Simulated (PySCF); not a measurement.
Isomers of C7H3NO5W (singlet state). Computed with PBE0-D3(BJ)/def2-SVP geometry optimisation, gas phase, def2 core potentials past Kr (PySCF 2.14.0). One conformer each; no zero-point energy, no entropy. No frequencies were run at this level. Point groups hold within 0.08 Å.

Question: Rank from lowest to highest electronic energy at this level (kJ/mol).
A. `CC#[N]->[W](<-[C-]#[O+])(<-[C-]#[O+])(<-[C-]#[O+])(<-[C-]#[O+])<-[C-]#[O+]` (W(NCMe)(CO)5)
B. `C[N+]#[C-]->[W](<-[C-]#[O+])(<-[C-]#[O+])(<-[C-]#[O+])(<-[C-]#[O+])<-[C-]#[O+]` (W(CNMe)(CO)5)

Answer: A (0.0), B (30.4).

| SMILES | E (Eh) | E rel (kJ/mol) | dipole (D) | point group | A, B, C (MHz) |
| --- | --- | --- | --- | --- | --- |
| CC#[N]->[W](<-[C-]#[O+])(<-[C-]#[O+])(<-[C-]#[O+])(<-[C-]#[O+])<-[C-]#[O+] | -765.34652 | 0.0 | 7.93 | Cs | 583.1, 426.7, 426.5 |
| C[N+]#[C-]->[W](<-[C-]#[O+])(<-[C-]#[O+])(<-[C-]#[O+])(<-[C-]#[O+])<-[C-]#[O+] | -765.33494 | 30.4 | 6.14 | Cs | 582.4, 427.0, 426.8 |

How do the relative energies change in single points at KT2/pcSseg-1 (def2-TZVP on W) (no added dispersion term) on the same geometries?

```csv
SMILES,PBE0-D3(BJ)/def2-SVP (kJ/mol),KT2/pcSseg-1 (def2-TZVP on W) (kJ/mol),shift
CC#[N]->[W](<-[C-]#[O+])(<-[C-]#[O+])(<-[C-]#[O+])(<-[C-]#[O+])<-[C-]#[O+],0.0,0.0,0.0
C[N+]#[C-]->[W](<-[C-]#[O+])(<-[C-]#[O+])(<-[C-]#[O+])(<-[C-]#[O+])<-[C-]#[O+],30.4,28.6,-1.8
```

Each column counts from its own lowest isomer. The order is unchanged; the largest shift is 1.8 kJ/mol.

Wall times with 17 atoms in the input: KT2/pcSseg-1 W:def2-TZVP NMR shielding (2 runs), 54 s to 2.4 min each; PBE0-D3(BJ)/def2-SVP geometry optimisation (2 runs), 3.7 to 8.7 min each. They ran on 2 threads of Intel Xeon Platinum 8488C or Intel Xeon at 2.5 GHz. The times give a sense of scale, and aren't a controlled comparison. The hosts were shared, so the times are rough.
